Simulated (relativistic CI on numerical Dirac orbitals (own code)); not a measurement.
What each ingredient does to the levels of Lv84+

Base calculation: Dirac-Coulomb-Breit CI, orbitals from a KLI potential per configuration, a model potential for QED, unscaled Slater integrals.

Configuration list (outside the closed core [Ar] 3d10): 4s2 4p2, 4s2 4p 4d, 4s 4p3, 4s2 4d2, 4s2 4p 4f, 4p4, 4s 4p2 4d, 4s2 4f2, 4s 4p2 4f, 4s2 4d 4f, 4p2 4d2, 4s 4p 4d2, 4p2 4f2, 4p3 4d, 4s 4p 4d 4f, 4p3 4f, 4s2 4d 5s, 4s2 4p 5s, 4s 4p 4f2, 4s2 4f 5s, 4s2 4p 5p, 4p2 4d 4f, 4s 4p 4d 5s, 4p3 5s, 4s2 4p 5d, 4s 4p2 5s, 4s 4p 4f 5s, 4s2 4p 5f, 4s2 4p 5g, 4s2 5s2, 4s 4p2 5p, 4p2 4d 5s, 4s2 4p 6s, 4p2 4f 5s, 4s 4p2 5d, 4s2 4p 6p. Levels of other configurations are missing.

The lowest level and the first level of each name with at least 55 % of one term (blank where a level has no safe partner in the second run):

| Level | Base (eV) | Shift (eV) |
| --- | --- | --- |
| 4s2 4p2 3P_0 | 0.00 | 0.00 |
| 4s2 4p2 3P_1 | 1176.78 | +11.53 |
| 4s2 4p2 1D_2 | 1183.74 | +11.82 |
| 4s2 4p 4d 3F°_2 | 1487.17 | +12.98 |
| 4s2 4p 4f 3G_3 | 2032.65 | +17.58 |
| 4s2 4p2 3P_2 | 2367.74 | +22.97 |
| 4s2 4p2 1S_0 | 2384.73 | +22.64 |
| 4s 4p3 3D°_3 | 2580.24 | +16.10 |
| 4s 4p3 3P°_0 | 2588.93 | +15.41 |
| 4s 4p3 1D°_2 | 2606.74 | +16.24 |
| 4s2 4p 4d 3P°_0 | 2699.82 | +23.82 |
| 4p4 3P_2 | 2825.99 | +8.58 |
| 4s 4p2 4d 5D_0 | 2868.06 | +15.63 |
| 4s2 4p 4d 3F°_4 | 2878.11 | +27.57 |
| 4s 4p2 4d 3F_2 | 2904.42 | +17.15 |
| 4s2 4p 4d 3D°_3 | 2910.22 | +27.41 |
| 4s2 4p 4d 1P°_1 | 2917.19 | +26.97 |
| 4s 4p2 4d 3P_0 | 2946.45 | +16.87 |
| 4s2 4d2 3F_2 | 3025.33 | +25.35 |
| 4s2 4d2 3P_0 | 3043.88 | +24.79 |
| 4s 4p2 4d 3G_5 | 3086.81 | +20.70 |

At this charge energies of transitions that change n are usually good to better than 1 %, and those within a shell (Δn = 0) to a few per cent.

**Question.** One thing was changed in a second run, which moved the levels as shown. Which?
A. Breit term removed
B. QED terms removed
C. one mean potential for all configurations
D. configuration mixing switched off

**Answer.** A. Breit term removed. The Breit term mainly narrows fine-structure intervals, so removing it widens them.

LS names give the leading component of a level, which can be under half, so a name can repeat, a term be missing and a line seem to break the LS rules.

Time and hardware: of two timed runs behind this, the shorter took 1.8 s of wall time and the longer 3.5 s, on one thread (processor not recorded).
